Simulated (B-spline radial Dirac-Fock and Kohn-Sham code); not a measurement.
# Magnetic form factor of the 4d shell of Ra⁴⁶⁺

System: radium as Ra⁴⁶⁺, [Kr] 4d6.

Method: Dirac-Fock orbitals of the configuration average with a finite nucleus. Computed with a B-spline atomic structure program. ⟨j_K⟩ is the integral of the 4d radial density with the spherical Bessel function j_K(4πsr), s = sin θ/λ.

```
s (Å⁻¹)    ⟨j0⟩    ⟨j2⟩    ⟨j4⟩
      0  1.0000  0.0000  0.0000
   0.07  0.9954  0.0018  0.0000
   0.08  0.9940  0.0024  0.0000
    0.1  0.9907  0.0037  0.0000
   0.13  0.9843  0.0062  0.0000
   0.16  0.9764  0.0094  0.0000
    0.2  0.9633  0.0146  0.0001
   0.25  0.9431  0.0225  0.0002
    0.3  0.9190  0.0319  0.0004
   0.38  0.8729  0.0495  0.0009
   0.47  0.8115  0.0725  0.0021
   0.58  0.7258  0.1032  0.0047
   0.72  0.6064  0.1431  0.0101
    0.9  0.4498  0.1887  0.0215
   1.12  0.2758  0.2258  0.0420
   1.39  0.1157  0.2346  0.0729
```

Radial moments of the shell: ⟨r²⟩ = 0.1266, ⟨r⁴⟩ = 0.02343, ⟨r⁶⟩ = 0.005696 in powers of bohr.
